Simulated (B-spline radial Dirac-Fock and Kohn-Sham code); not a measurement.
**Subshell photoionisation cross sections of Es⁷⁺ against photon energy**

System: Es⁷⁺ in the configuration 1s2 2s2 2p6 3s2 3p6 3d10 4s2 4p6 4d10 4f14 5s2 5p6 5d10 5f6 6s2 6p6.

Input of the calculation (task.json; shells as n, l, electrons):

```json
{"items": [{
  "Z": 99,
  "q": 7,
  "cfg": [[1, 0, 2], [2, 0, 2], [2, 1, 6], [3, 0, 2], [3, 1, 6], [3, 2, 10], [4, 0, 2], [4, 1, 6], [4, 2, 10], [4, 3, 14], [5, 0, 2], [5, 1, 6], [5, 2, 10], [5, 3, 6], [6, 0, 2], [6, 1, 6]],
  "A": 252,
  "rrms": 5.8505,
  "do": ["binding", "quiet", "photo"],
  "hv": [52.6, 60, 60.9, 145.0, 355.0, 1000, 1486.9, 2984.4, 3290.0, 17479.3, 22600.0, 27500.0, 30000, 36400.0, 100000, 200000]
}]}
```

Launch: `python xray_run.py task.json out`

The computed values come from a radial B-spline solver: the independent-particle Dirac-Slater model, thresholds from Dirac-Fock. Values are in kb; a dash marks an energy below the computed threshold. Values for outer subshells far above threshold carry numerical ripple of a few per cent.

```
hν (eV)    3p3/2     3d5/2     5d5/2     5f5/2     6p1/2
    145        –         –         –      1400       237
    355        –         –       172      83.3      19.5
   1000        –         –       111      50.0      3.71
 1486.9        –         –      65.2      21.9      2.35
 2984.4        –         –      18.8      3.46      1.02
   3290        –         –      15.3      2.59     0.884
17479.3     5.04      3.21     0.177   0.00605    0.0503
  22600     2.69      1.32    0.0766   0.00207    0.0291
  27500     1.62     0.659    0.0396  0.000903    0.0188
  30000     1.29     0.482    0.0294  0.000623    0.0155
  36400    0.769     0.239    0.0151  0.000270   0.00992
 100000   0.0423   0.00537  0.000378  3.07e-06  0.000801
 200000  0.00525  0.000402  2.95e-05  1.56e-07  0.000129
```

At 200000 eV the multipoles beyond E1 give 51.6 % of 3p3/2, 73.5 % of 3d5/2, 73.0 % of 5d5/2, 87.0 % of 5f5/2, 45.2 % of 6p1/2.
